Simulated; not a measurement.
Gas-phase electronic energies from the program, PBE0-D4/def2-TZVP geometries. CCSD(T)/CBS is the MP2 limit (def2-TZVPP, def2-QZVPP) plus CCSD(T) − MP2 in def2-TZVPP, frozen cores. Functionals use def2-TZVPP. B3LYP here is the variant with VWN-RPA as its local correlation; programs differ in this. For Se outer-core shells are correlated without core-valence functions, which leaves a few kJ/mol of doubt a bond. Scalar relativity is left out up to krypton. One conformer a species, not always the lowest.

Reaction (redistribution): `FC[Se][SiH3]` + `BSBC` → `CBS[SiH3]` + `B[Se]CF`

`FC[Se][SiH3]`:

Cartesian coordinates in Å:
```
F 0.695 1.191 -1.666
C 1.351 0.563 -0.643
Se 0.682 -1.241 -0.320
Si -1.283 -0.619 0.651
H 1.242 1.160 0.263
H 2.403 0.451 -0.910
H -1.820 -1.837 1.306
H -1.006 0.439 1.657
H -2.264 -0.108 -0.337
```

`BSBC`:

Z-matrix (Å, degrees):
```
C
B 1 1.552
H 1 1.097 2 109.5
H 1 1.097 2 109.0 3 -114.1
H 1 1.091 2 115.5 3 123.3
S 2 1.815 1 120.6 3 -124.7
H 2 1.195 1 122.0 3 55.5
B 6 1.789 2 103.7 1 -179.7
H 8 1.191 6 120.3 2 -0.0
H 8 1.192 6 117.2 2 179.9
```

`CBS[SiH3]`:

```xyz
11

C    -0.673   -1.742    1.206
B    -0.105   -0.470    0.512
S    -0.539   -0.082   -1.184
Si    0.582    1.737   -1.419
H     0.157   -2.368    1.554
H    -1.333   -2.350    0.586
H    -1.213   -1.451    2.114
H     0.632    0.272    1.099
H     0.125    2.754   -0.441
H     0.336    2.223   -2.799
H     2.030    1.478   -1.230
```

`B[Se]CF`:

Cartesian coordinates in Å:
```
B -0.023 1.380 0.933
Se 1.247 0.213 0.153
C 0.058 -1.098 -0.680
F -0.106 -0.833 -2.011
H 0.405 2.319 1.526
H -1.187 1.147 0.827
H 0.514 -2.083 -0.571
H -0.908 -1.046 -0.177
```

Is it downhill or uphill in electronic energy at CCSD(T)/CBS, and by how much? (An estimate is asked.)

Computed: Downhill: ΔE = -0.16 eV.

What do these levels give: PBE0-D4, B3LYP-D4, ωB97M-V, CCSD/def2-TZVPP, HF/def2-QZVPP, CCSD/CBS(def2)? (Estimate.)

The program gave: PBE0-D4 -0.15, B3LYP-D4 -0.14, ωB97M-V -0.14, CCSD/def2-TZVPP -0.16, HF/def2-QZVPP -0.05, CCSD/CBS(def2) -0.14 eV.

Largest T1 diagnostic among the species: 0.013.

In def2-TZVPP, CCSD(T) changes the Hartree–Fock value by −0.12 eV (the triples alone add −0.02 eV) and MP2 changes it by −0.11 eV.

Wall-clock times of runs on species here (8 to 11 atoms): PBE0-D4/def2-TZVPP single point (4 runs), 1.6 to 4.8 s each on 2 to 4 threads; B3LYP-D4/def2-TZVPP single point (4 runs), 2.6 to 7.5 s each on 2 to 4 threads; B97M-V/def2-TZVPP single point (3 runs), 4.5 to 14 s each on 2 threads; MP2/def2-QZVPP single point (4 runs), 14 to 33 s each on 2 to 4 threads; CCSD(T)/def2-TZVPP single point (4 runs), 38 s to 7.6 min each on 2 to 4 threads; PBE0-D4/def2-TZVP vibrational analysis (3 runs), 72 s to 3.4 min each on 2 threads. They ran on various AMD EPYC, Arm Neoverse and Intel Xeon processors. The hosts were shared with other jobs. The program was a development build.
